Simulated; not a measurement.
Results of a calculation; reference values are marked as such.
Sr11+, configuration [Ar] 3d8.5 4s0.5 (fractional occupations, a model configuration).

Level of theory: scalar-relativistic Kohn-Sham, SCAN, spin-unpolarised, spherical densities, finite nucleus; meta-GGA in the generalised Kohn-Sham scheme; Fermi nuclear charge, rms radius 4.224 fm (a radial shooting solver on a logarithmic mesh with Libxc functionals).

Energy parts (hartree):
| part | energy |
|---|---|
| total | -3134.87568 |
| kinetic | 3216.17790 |
| electron-nucleus | -7311.81022 |
| Hartree | 1058.74784 |
| exchange-correlation | -97.99120 |

Orbitals (lengths in bohr, moments of r in powers of bohr):
| orbital | occ. | eigenvalue (hartree) | <1/r> |
|---|---|---|---|
| 1s | 2 | -596.1949 | 38.99 |
| 2s | 2 | -88.88484 | 8.728 |
| 2p | 6 | -79.89937 | 8.504 |
| 3s | 2 | -20.86875 | 2.989 |
| 3p | 6 | -17.90930 | 2.842 |
| 3d | 8.5 | -13.09484 | 2.624 |
| 4s | 0.5 | -7.86671 | 1.245 |

The highest occupied level is 4s at -214.06 eV. The density falls to 0.001 e/bohr^3 at r = 1.94 bohr.

Run on one thread of a shared host, so times are rough (Intel(R) Xeon(R) Platinum 8488C): 0.15 s of CPU time, 0.16 s wall, 20 iterations on 2189 mesh points.

Empty levels of this run are not shown, since the potential may be unsettled where no density lies.
